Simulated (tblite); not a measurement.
Compound: C₆H₁₆P₂.
Numbering: `[CH3:1][CH2:2][C@@H:3]([CH3:4])[P:5]([CH3:6])[CH2:7][PH2:8]` (hydrogens: H9, H10, H11 on C1; H12, H13 on C2; H14 on C3; H15, H16, H17 on C4; H18, H19, H20 on C6; H21, H22 on C7; H23, H24 on P8)

Computed with GFN2-xTB (tblite), gas phase: L-BFGS steps from a force-field or distance-geometry start until the largest atomic force falls under 0.01 eV/Å.

Step 0: E = -708.1075 eV
```
atom  x, y, z in Å  |  force x, y, z in eV/Å
C1     -2.8054    0.3027   -1.0908   -0.815   0.220   0.071
C2     -1.4815   -0.3906   -0.8915    0.331  -0.534   0.741
C3     -0.7031    0.0885    0.3711   -0.537   0.108  -0.419
C4     -1.4995   -0.2030    1.6404   -0.080  -0.251   0.703
P5      0.9837   -0.7232    0.4530    0.189  -0.766  -0.145
C6      1.7341    0.2074    1.8417    0.333   0.289   0.549
C7      1.8321    0.1343   -0.9770   -0.140   0.236  -0.095
P8      3.6361   -0.2891   -1.1809    0.104  -0.116   0.231
H9     -2.6868    1.3900   -1.0924   -0.009  -0.159   0.015
H10    -3.2487    0.0092   -2.0480    0.142   0.067   0.128
H11    -3.5391    0.0353   -0.3154    0.326   0.119  -0.207
H12    -1.6516   -1.4812   -0.8265    0.123   0.355   0.101
H13    -0.8843   -0.2202   -1.7735    0.354   0.095  -0.282
H14    -0.5568    1.1753    0.2944   -0.011   0.038  -0.030
H15    -2.4684    0.3117    1.6527    0.281  -0.123  -0.187
H16    -1.6906   -1.2830    1.7743    0.134   0.445  -0.238
H17    -0.9688    0.1341    2.5476   -0.091  -0.092  -0.443
H18     1.6028    1.2821    1.7304   -0.060   0.126  -0.077
H19     2.8107    0.0058    1.9182   -0.238  -0.083  -0.255
H20     1.2983   -0.0945    2.8015   -0.022  -0.058  -0.276
H21     1.3312   -0.1485   -1.9003   -0.176  -0.110  -0.107
H22     1.7376    1.2196   -0.8681    0.073   0.088   0.060
H23     3.4421   -1.6358   -1.5493   -0.026   0.360  -0.082
H24     3.7639    0.1928   -2.5040   -0.186  -0.255   0.243
```

Step 1: E = -708.1590 eV
```
atom  x, y, z in Å  |  force x, y, z in eV/Å
C1     -2.8170    0.3058   -1.0898   -0.027  -0.019   0.018
C2     -1.4768   -0.3982   -0.8809    0.003   0.101   0.033
C3     -0.7108    0.0901    0.3652   -0.229  -0.055   0.066
C4     -1.5006   -0.2066    1.6504   -0.014   0.002   0.055
P5      0.9864   -0.7341    0.4510    0.127  -0.363  -0.017
C6      1.7388    0.2115    1.8496    0.064   0.150   0.111
C7      1.8301    0.1377   -0.9784   -0.088   0.063  -0.082
P8      3.6376   -0.2908   -1.1776    0.030  -0.016   0.217
H9     -2.6869    1.3877   -1.0922   -0.018  -0.053   0.021
H10    -3.2466    0.0102   -2.0462    0.057   0.026   0.012
H11    -3.5344    0.0370   -0.3184    0.042   0.047   0.031
H12    -1.6498   -1.4761   -0.8250    0.079   0.029   0.148
H13    -0.8792   -0.2188   -1.7775    0.126   0.013   0.057
H14    -0.5570    1.1758    0.2940   -0.029   0.008  -0.047
H15    -2.4644    0.3099    1.6500    0.160  -0.082  -0.119
H16    -1.6886   -1.2767    1.7709    0.075   0.129  -0.154
H17    -0.9701    0.1328    2.5412    0.066  -0.002  -0.149
H18     1.6020    1.2839    1.7293   -0.050   0.111  -0.063
H19     2.8073    0.0046    1.9145   -0.027  -0.085  -0.194
H20     1.2980   -0.0954    2.7975   -0.064  -0.079  -0.089
H21     1.3287   -0.1501   -1.9018   -0.136  -0.071  -0.066
H22     1.7387    1.2209   -0.8673    0.048   0.114   0.066
H23     3.4417   -1.6306   -1.5505   -0.038   0.267  -0.088
H24     3.7612    0.1891   -2.5006   -0.157  -0.236   0.234
```

Task: Estimate the geometry and energy of step 2. (The exact step hangs on the optimiser's Hessian estimate; all steps are aligned on step 1, rigid shifts and turns removed.)

Result: E = -708.1730 eV, largest force 0.319 eV/Å
```
atom  x, y, z in Å  |  force x, y, z in eV/Å
C1     -2.8193    0.3060   -1.0893    0.122  -0.037  -0.006
C2     -1.4760   -0.3975   -0.8786   -0.064   0.109  -0.090
C3     -0.7163    0.0893    0.3655    0.010  -0.041   0.112
C4     -1.5011   -0.2071    1.6530    0.039   0.048  -0.123
P5      0.9892   -0.7426    0.4503    0.053  -0.088   0.031
C6      1.7408    0.2150    1.8529   -0.042   0.035  -0.084
C7      1.8281    0.1394   -0.9802   -0.063   0.001  -0.041
P8      3.6384   -0.2913   -1.1730   -0.034   0.044   0.199
H9     -2.6873    1.3863   -1.0918   -0.018  -0.010   0.020
H10    -3.2452    0.0108   -2.0457    0.027   0.009  -0.021
H11    -3.5329    0.0381   -0.3182   -0.027   0.018   0.085
H12    -1.6481   -1.4748   -0.8220    0.066   0.002   0.135
H13    -0.8761   -0.2183   -1.7771    0.072   0.006   0.126
H14    -0.5575    1.1760    0.2930   -0.028  -0.054  -0.033
H15    -2.4608    0.3081    1.6474    0.037  -0.023  -0.083
H16    -1.6869   -1.2732    1.7675    0.044  -0.018  -0.109
H17    -0.9690    0.1326    2.5374    0.116   0.033  -0.036
H18     1.6009    1.2863    1.7280   -0.043   0.087  -0.054
H19     2.8063    0.0028    1.9103    0.038  -0.066  -0.154
H20     1.2967   -0.0970    2.7952   -0.063  -0.068  -0.025
H21     1.3258   -0.1517   -1.9033   -0.101  -0.039  -0.037
H22     1.7397    1.2232   -0.8659    0.028   0.069   0.058
H23     3.4410   -1.6248   -1.5523   -0.044   0.185  -0.081
H24     3.7578    0.1841   -2.4956   -0.126  -0.203   0.211
```

The energy changes by -0.0139 eV. The first-order estimate −F·Δx gives -0.0192 eV and the mean of the old and new forces, exact on a quadratic surface, -0.0139 eV. The step makes an angle of 11° with the force vector and moves no atom by more than 0.009 Å.

The cost below is that of the whole relaxation. On one thread of an Arm Neoverse V1, shared host with 32 logical CPUs at a one-minute load of 32, this took 0.65 s.
